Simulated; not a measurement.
C2H6FNSi can be A, `C[SiH2]/N=C/F`, or B, `N=CC(F)[SiH3]`.

Program: an electronic-structure code. Geometries: PBE0-D4/def2-TZVP. ΔE: electronic, gas phase. CBS: MP2 limit from def2 TZ/QZ plus the TZ coupled-cluster correction, frozen cores. Functionals use def2-TZVPP. Each species was taken in one conformer, which may not be the lowest.

(1) Which is lower in electronic energy at CCSD(T)/CBS, and by how much? (Best estimate.)

(2) Give E(B) − E(A) in kcal/mol with ωB97M-V, PBE-D4, CCSD/def2-TZVPP, BLYP-D4, r2SCAN-D4, PBE0-D4, HF/def2-TZVPP. (An estimate is asked.)

(3) Does the order hold for the free energy at 298.15 K (harmonic terms from PBE0-D4)? (Best estimate.)

Largest T1 diagnostic: 0.013.

Results:

(1) The program gave: A, by 36.8 kcal/mol.

(2) The calculation gave: ωB97M-V 37.8, PBE-D4 36.5, CCSD/def2-TZVPP 36.8, BLYP-D4 36.4, r2SCAN-D4 38.9, PBE0-D4 37.4, HF/def2-TZVPP 38.6. None reverses the order clearly.

(3) The calculation gave: Yes: G(B) − G(A) = +36.2 kcal/mol, for one conformer each.

Leaving LDA and LC-ωPBE aside and taking each functional with its dispersion term where it has one, the values, not all of them listed here, spread over 3.5 kcal/mol, from revPBE-D4 to B97M-V. From PBE to PBE0 (25 % exact exchange), in def2-TZVPP and without D4, E(B) − E(A) moves by +0.8 kcal/mol.

Wall-clock times of runs on species here (11 atoms): revPBE-D4/def2-TZVPP single point (2 runs), 1.2 to 1.6 s each; PBE0-D4/def2-TZVP vibrational analysis (2 runs), 99 s to 2.4 min each. They ran on 4 threads of Arm Neoverse V2 or Intel Xeon Platinum 8488C. The hosts were shared with other jobs. The program was a development build.
